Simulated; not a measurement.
Species: Ag IV. Configuration: [Ar] 3d10 4p6 4d8 4f2 (not the ground configuration). Method: Dirac Kohn-Sham, PBEsol, spin-unpolarised, spherical densities, finite nucleus; open shells are shared between the two j in proportion to 2j + 1; Fermi nuclear charge, rms radius 4.5454 fm; computed with a radial shooting solver on a logarithmic mesh with Libxc functionals.

Normalised radial functions P(r) = r R(r) (large component), r in bohr:

```
   r/bohr * 3d5/2, o 4f5/2 (the largest magnitude, 1.69, reaches the edge; | marks zero, & curves that meet)
 0.002549 &
 0.003957 &
 0.006145 &
 0.009465 &
   0.0147 &
  0.02282 o*
  0.03515 o *
  0.05458 o      *
  0.08474 o               *
   0.1305 o                                *
   0.2027 |o                                                 *
   0.3147 |  o                                                   *
   0.4847 |     o                              *
   0.7527 |         o  *
    1.169 | *           o
      1.8 *                o
    2.795 *                 o
     4.34 *           o
    6.685 *   o
    10.38 &
```

3d5/2: eigenvalue -419.45 eV, 0 radial nodes, <r> = 0.347 bohr, 90 % of the charge inside 0.548 bohr. 4f5/2: eigenvalue -13.925 eV, 0 radial nodes, <r> = 2.90 bohr, 90 % of the charge inside 4.70 bohr.

The calculation behind this took 0.14 s on one thread (processor not recorded).
